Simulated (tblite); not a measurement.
C3H8S2Si.
Z-matrix (Å and degrees, GFN2-xTB geometry), rows numbered from 1:
```
C 
C   1  1.3208
S   2  1.7618  1  122.52
Si  3  2.1347  2   98.96  1  -173.39
S   4  2.1249  3  107.13  2   178.40
C   5  1.8181  4   98.07  3  -178.82
H   1  1.0757  2  121.34  3     0.34
H   1  1.0761  2  121.21  3  -179.57
H   2  1.0781  1  122.63  3   179.60
H   4  1.4611  3  109.85  2   -62.14
H   4  1.4602  3  109.61  2    58.84
H   6  1.0848  5  109.74  4    63.26
H   6  1.0846  5  109.81  4   -58.31
H   6  1.0845  5  106.78  4  -177.56
```

Computed with GFN2-xTB (tblite): harmonic, unscaled wavenumbers at the GFN2-xTB geometry, gas phase. Against measured fundamentals such values can be off by several per cent, at times by over 20. Modes of hydrogen on silicon can be 10 to 20 % off. One conformer, not necessarily the lowest.

Harmonic wavenumbers (cm⁻¹): 31.9, 51.9, 61.8, 79.2, 126.1, 167.8, 191.7, 350.0, 471.9, 531.5, 560.4, 569.7, 577.1, 696.5, 716.9, 728.5, 790.0, 851.1, 946.8, 959.2, 987.6, 1012.5, 1254.9, 1324.9, 1373.4, 1453.7, 1459.8, 1652.0, 2254.5, 2289.5, 3039.4, 3044.0, 3063.9, 3074.8, 3109.2, 3145.0.

A = 7880, B = 735.5, C = 681.4 MHz; mass 135.984 u (most abundant isotopes); point group C1, symmetry number 1.

Question: Zero-point energy?

Answer: ½Σν̃ = 21500 cm⁻¹ = 257.19 kJ/mol.

Question: Entropy at 298.15 K, 1 bar (ideal gas, RRHO, classical rotation)?

Answer: Translation 170.12, rotation 120.45, vibration 134.81: S = 425.4 J/(mol K).

Question: And Cp and H(298.15 K) − H(0)?

Answer: Cp = 145.53 J/(mol K), of which vibrations give 112.27 (their classical limit is 36 R = 299.3); H(298.15 K) − H(0) = 28.77 kJ/mol without the zero-point energy, 18.86 from vibrations.

Question: Which modes carry the vibrational entropy at 298.15 K?

Answer: 31.9 cm⁻¹: 23.88; 51.9 cm⁻¹: 19.85; 61.8 cm⁻¹: 18.40; 79.2 cm⁻¹: 16.36; 126.1 cm⁻¹: 12.57; 167.8 cm⁻¹: 10.29 J/(mol K); the other 30 give 33.45 together.

Question: How do the functions run with temperature in this model?

Answer: 
```csv
T (K),S (J/(mol K)),Cp (J/(mol K)),H − H(0) (kJ/mol),G − H(0) (kJ/mol),ln q(vib)
150,343.6,97.9,10.72,-40.81,4.53
250,401.1,130.4,22.12,-78.15,7.35
400,472.2,173.4,45.06,-143.81,11.12
600,550.5,212.9,83.96,-246.34,15.64
900,644.6,250.6,153.94,-426.18,21.59
```

q(vib) and H(0) count from the zero-point level.

Question: What must be added to the electronic energy to get the Gibbs energy at 298.15 K and 1 bar?

Answer: ZPE + [H(298.15 K) − H(0)] − T·S = 257.19 + 28.77 − 126.83 = 159.13 kJ/mol.

Question: Blend soft modes into free rotors: weight 1/[1 + (100 cm⁻¹/ν̃)⁴] for the oscillator and the rest for a rotor with moment μB/(μ + B), μ = h/(8π²ν), B = 10⁻⁴⁴ kg m². What vibrational entropy results?

Answer: 116.02 J/(mol K) in place of 134.81, which changes −T·S at 298.15 K by +5.60 kJ/mol.

Hindered rotation and anharmonicity are outside this model. Other conformers, if any are populated, would add a mixing term that is left out.

Cost: the GFN2-xTB harmonic vibrations run behind this (14 atoms in its input) took 0.5 s of wall time on one thread of Arm Neoverse V1. The host was shared, so the time is rough.
